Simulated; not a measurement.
Basis-set series for C2F2N2O2Sn, SMILES `O=C=[N][Sn]([F])([F])[N]=C=O`. Total charge 0; spin multiplicity 1. Sn: def2 effective core potential. The geometry is a stationary point of PBE0-D4/def2-TZVP. It is one conformer, not always the lowest.

```json
{"functional": "PBE0-D4", "basis": "def2-SVP", "functions": "138", "energy (Eh)": "-749.28026", "HOMO (eV)": "-9.52", "LUMO (eV)": "-2.68"}
{"functional": "PBE0-D4", "basis": "def2-QZVPP", "functions": "538", "energy (Eh)": "-749.98215", "HOMO (eV)": "-9.63", "LUMO (eV)": "-2.87"}
{"functional": "ωB97M-V", "basis": "def2-SVP", "functions": "138", "energy (Eh)": "-749.64425", "HOMO (eV)": "-11.73", "LUMO (eV)": "-0.44"}
{"functional": "ωB97M-V", "basis": "def2-QZVPP", "functions": "538", "energy (Eh)": "-750.35760", "HOMO (eV)": "-11.89", "LUMO (eV)": "-0.80"}
```

Question: Give the rows for def2-TZVPP. (Estimate.)

Answer: The calculation gave: 
```json
{"functional": "PBE0-D4", "basis": "def2-TZVPP", "functions": "298", "energy (Eh)": "-749.94986", "HOMO (eV)": "-9.61", "LUMO (eV)": "-2.84"}
{"functional": "ωB97M-V", "basis": "def2-TZVPP", "functions": "298", "energy (Eh)": "-750.32779", "HOMO (eV)": "-11.87", "LUMO (eV)": "-0.68"}
```

All numbers were calculated with an electronic-structure code.

Wall-clock times of runs on this molecule (9 atoms): PBE0-D4/def2-SVP single point, 1.1 s; PBE0-D4/def2-TZVPP single point, 3.3 s; B97M-V/def2-TZVPP single point, 7 s; PBE0-D4/def2-QZVPP single point, 8.5 s; wB97M-V/def2-QZVPP single point, 18 s; PBE0-D4/def2-TZVP vibrational analysis, 3.1 min. They ran on 8 threads of Arm Neoverse V2. The hosts were shared, and the program was a development build.
